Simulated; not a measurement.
All-electron atom: Ca2+ in [He] 2s2 2p5 3s2 3p6 4f1 (not the ground configuration).

Calculated with a radial shooting solver on a logarithmic mesh with Libxc functionals: Dirac Kohn-Sham, LDA (Slater exchange, VWN5 correlation), spin-unpolarised, spherical densities, point nucleus; open shells fill j = l - 1/2 first.

Energy parts (eV):
part                      energy
total                 -18083.461
kinetic                18220.654
electron-nucleus      -42317.742
Hartree                 6890.096
exchange-correlation    -876.469

Orbitals (lengths in bohr, moments of r in powers of bohr; <r^-3> diverges for s and p1/2):
| orbital | occ. | eigenvalue (eV) | <r^2> | <r^-3> |
|---|---|---|---|---|
| 1s1/2 | 2 | -4017.809 | 0.007966 | - |
| 2s1/2 | 2 | -471.6934 | 0.1525 | - |
| 2p1/2 | 2 | -399.1139 | 0.1252 | - |
| 2p3/2 | 3 | -395.2441 | 0.1269 | 192.8 |
| 3s1/2 | 2 | -78.2004 | 1.357 | - |
| 3p1/2 | 2 | -58.7866 | 1.535 | - |
| 3p3/2 | 4 | -58.3021 | 1.553 | 24.26 |
| 4f5/2 | 1 | -6.2317 | 37.40 | 0.01296 |
| 4f7/2 | 0 | -6.2316 | 37.41 | 0.01296 |

The highest occupied level is 4f5/2 at -6.232 eV. Summed over all electrons, <r^2> = 50.35 bohr^2, which gives a Langevin (diamagnetic) susceptibility term of -39.9 x 10^-6 cm^3/mol.

The calculation behind this took 0.08 s on one thread (processor not recorded).
